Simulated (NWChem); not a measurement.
System: AlH$_{4}$O$_{3}$Cl; SMILES of its parts O.[OH][Al]([OH])[Cl]

```xyz
9

Al    -0.0048    -0.1843    -0.2225
Cl     0.0024     1.9118     0.1581
O      1.4839    -0.9425    -0.7078
H      2.1686    -0.4983    -1.2281
O     -1.5011    -0.9405    -0.6818
H     -2.1846    -0.5023    -1.2088
O      0.0171    -1.2938     1.4172
H      0.8086    -1.8383     1.1963
H     -0.7715    -1.8523     1.2261
```
Atoms are numbered in this order, from 1.

Results from NWChem. Coordinates come from a PBE-D3(BJ)/def2-SVP optimisation.

Question: Estimate the computed values for PBE0/def2-SVP. Quantities: highest occupied level (eV); orbital gap (eV); dipole (D).

Answer: 
```
Property                     Result
---------------------------  ------
highest occupied level (eV)   -8.09
orbital gap (eV)               8.29
dipole (D)                     2.47
```
